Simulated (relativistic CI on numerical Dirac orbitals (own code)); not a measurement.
**Inner-shell lines of Rb²⁶⁺**

These numbers are calculated, not measured: Dirac-Coulomb-Breit CI, KLI orbitals optimised for each configuration, model QED (radiative potential, 1s self-energy scaled to tabulated hydrogen-like ionisation energies), valence Slater integrals scaled by 0.9 (own radial code, finite nucleus).

Configurations in the expansion (outside the closed core 1s2 2s2): 2p6 3s, 2p5 3s2, 2p5 3s 3d, 2p5 3s 4s, 2p5 3s 3p, 2p6 3p, 2p5 3p 4s. Levels of other configurations are missing.

The table holds the strongest lines. The upper levels have an inner-shell vacancy. Auger decay, open to those above the ionisation limit, is not computed, and radiative decays to configurations outside the model are missing too. Absolute energies can be off by a few tenths of a per cent, and at this charge the scaling can make term splittings too narrow, so close lines can change order. LS names give the leading component, which can be well under half, for lower levels too. Brackets number the levels in order of energy.

| E (eV) | Upper | Lower | A (s⁻¹) | gA (s⁻¹) |
| --- | --- | --- | --- | --- |
| 1733.67 | 2p5 3s 3p 2P_3/2 [10] | 2p6 3p 2P°_3/2 [3] | 2.82e+12 | 1.13e+13 |
| 1734.90 | 2p5 3s 3p 4P_5/2 [11] | 2p6 3p 2P°_3/2 [3] | 1.72e+12 | 1.03e+13 |
| 1735.75 | 2p5 3s 3p 2D_3/2 [7] | 2p6 3p 2P°_1/2 [2] | 3.44e+12 | 1.38e+13 |
| 1738.43 | 2p5 3s 3p 2P_1/2 [8] | 2p6 3p 2P°_1/2 [2] | 3.67e+12 | 7.34e+12 |
| 1739.92 | 2p5 3s 3p 2S_1/2 [13] | 2p6 3p 2P°_3/2 [3] | 3.92e+12 | 7.85e+12 |
| 1746.76 | 2p5 3s2 2P°_3/2 [4] | 2p6 3s 2S_1/2 [1] | 4.29e+12 | 1.72e+13 |
| 1751.35 | 2p5 3s 3p 2D_5/2 [14] | 2p6 3p 2P°_3/2 [3] | 2.00e+12 | 1.20e+13 |
| 1754.23 | 2p5 3s 3p 2P_3/2 [15] | 2p6 3p 2P°_3/2 [3] | 1.14e+12 | 4.54e+12 |
| 1793.75 | 2p5 3s 3p 4P_3/2 [19] | 2p6 3p 2P°_3/2 [3] | 9.02e+11 | 3.61e+12 |
| 1795.40 | 2p5 3s 3p 2D_5/2 [20] | 2p6 3p 2P°_3/2 [3] | 2.12e+12 | 1.27e+13 |
| 1797.20 | 2p5 3s 3p 4D_3/2 [18] | 2p6 3p 2P°_1/2 [2] | 1.94e+12 | 7.75e+12 |
| 1799.17 | 2p5 3s 3p 2S_1/2 [21] | 2p6 3p 2P°_3/2 [3] | 1.62e+12 | 3.24e+12 |
| 1808.71 | 2p5 3s2 2P°_1/2 [12] | 2p6 3s 2S_1/2 [1] | 4.79e+12 | 9.58e+12 |
| 1813.88 | 2p5 3s 3p 2S_1/2 [21] | 2p6 3p 2P°_1/2 [2] | 8.87e+11 | 1.77e+12 |
| 1814.03 | 2p5 3s 3p 2D_3/2 [27] | 2p6 3p 2P°_3/2 [3] | 1.18e+12 | 4.74e+12 |
| 1890.54 | 2p5 3s 3d 2P°_1/2 [30] | 2p6 3s 2S_1/2 [1] | 1.67e+12 | 3.34e+12 |
| 1891.23 | 2p5 3s 3d 2D°_3/2 [31] | 2p6 3s 2S_1/2 [1] | 7.82e+11 | 3.13e+12 |
| 1895.60 | 2p5 3s 3d 2P°_3/2 [34] | 2p6 3s 2S_1/2 [1] | 3.32e+12 | 1.33e+13 |
| 1907.13 | 2p5 3s 3d 2P°_1/2 [37] | 2p6 3s 2S_1/2 [1] | 8.48e+13 | 1.70e+14 |
| 1907.90 | 2p5 3s 3d 2P°_3/2 [38] | 2p6 3s 2S_1/2 [1] | 8.71e+13 | 3.48e+14 |
| 1955.88 | 2p5 3s 3d 2P°_3/2 [43] | 2p6 3s 2S_1/2 [1] | 2.30e+13 | 9.19e+13 |
| 1960.97 | 2p5 3s 3d 2P°_1/2 [45] | 2p6 3s 2S_1/2 [1] | 1.03e+14 | 2.07e+14 |
| 1965.12 | 2p5 3s 3d 2P°_3/2 [46] | 2p6 3s 2S_1/2 [1] | 7.63e+13 | 3.05e+14 |
| 2349.41 | 2p5 3p 4s 2P_3/2 [59] | 2p6 3p 2P°_3/2 [3] | 4.67e+11 | 1.87e+12 |
| 2349.45 | 2p5 3p 4s 2S_1/2 [52] | 2p6 3p 2P°_1/2 [2] | 1.54e+12 | 3.08e+12 |
| 2349.94 | 2p5 3p 4s 2P_1/2 [60] | 2p6 3p 2P°_3/2 [3] | 1.03e+12 | 2.06e+12 |
| 2350.39 | 2p5 3p 4s 2D_5/2 [61] | 2p6 3p 2P°_3/2 [3] | 1.45e+12 | 8.72e+12 |
| 2350.54 | 2p5 3p 4s 2D_3/2 [54] | 2p6 3p 2P°_1/2 [2] | 1.51e+12 | 6.04e+12 |
| 2351.95 | 2p5 3s 4s 2P°_3/2 [48] | 2p6 3s 2S_1/2 [1] | 9.74e+11 | 3.90e+12 |
| 2353.75 | 2p5 3s 4s 2P°_1/2 [49] | 2p6 3s 2S_1/2 [1] | 1.26e+12 | 2.53e+12 |
| 2354.46 | 2p5 3p 4s 2P_3/2 [63] | 2p6 3p 2P°_3/2 [3] | 1.05e+12 | 4.20e+12 |
| 2411.48 | 2p5 3p 4s 4D_3/2 [66] | 2p6 3p 2P°_1/2 [2] | 7.45e+11 | 2.98e+12 |
| 2412.71 | 2p5 3p 4s 2D_5/2 [68] | 2p6 3p 2P°_3/2 [3] | 7.28e+11 | 4.37e+12 |
| 2413.96 | 2p5 3s 4s 4P°_3/2 [56] | 2p6 3s 2S_1/2 [1] | 6.02e+11 | 2.41e+12 |
| 2414.19 | 2p5 3p 4s 2D_3/2 [70] | 2p6 3p 2P°_3/2 [3] | 5.04e+11 | 2.01e+12 |

Cost: the calculation behind this took 0.19 s of wall time on one thread (processor not recorded).
